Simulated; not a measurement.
Isolated molecules relaxed with PBE0-D4/def2-TZVP; ΔE leaves out vibrations. CCSD(T)/CBS adds triple-zeta CCSD(T) − MP2 to the extrapolated MP2 energy (def2 sets, frozen cores). This one scheme is used for every species. Functionals use def2-TZVPP. B3LYP here is the variant with VWN-RPA as its local correlation; programs differ in this. Each species was taken in one conformer, which may not be the lowest.

Consider the ligand exchange at the Si–C bond: `C[SiH2]C[SiH2]Cl` + HCl → `Cl[SiH2]C[SiH2]Cl` + CH₄.

(1) Is it downhill or uphill in electronic energy at CCSD(T)/CBS, and by how much? (Estimate.)

(2) What do these levels give: B3LYP-D4, B3LYP, SCS-MP2/def2-TZVPP, CCSD/def2-TZVPP, MP2/def2-QZVPP, MP2/CBS(def2)? (Best estimate.)

Largest T1 diagnostic among the species: 0.010.

## Answers

(1) The program gave: Downhill: ΔE = -1.08 eV.

(2) Computed: B3LYP-D4 -1.10, B3LYP -1.11, SCS-MP2/def2-TZVPP -1.10, CCSD/def2-TZVPP -1.05, MP2/def2-QZVPP -1.11, MP2/CBS(def2) -1.13 eV.

In def2-TZVPP, CCSD(T) changes the Hartree–Fock value by +0.14 eV (the triples alone add +0.01 eV) and MP2 changes it by +0.09 eV.

Wall times of runs on species here: PBE0-D4/def2-TZVP relaxation (4 runs), 0.65 to 16 s each. They ran on 2 threads of AMD EPYC 7R13 (where recorded), plus one NVIDIA H100 GPU for 2 of the runs. Some shared hosts and GPUs; development build.
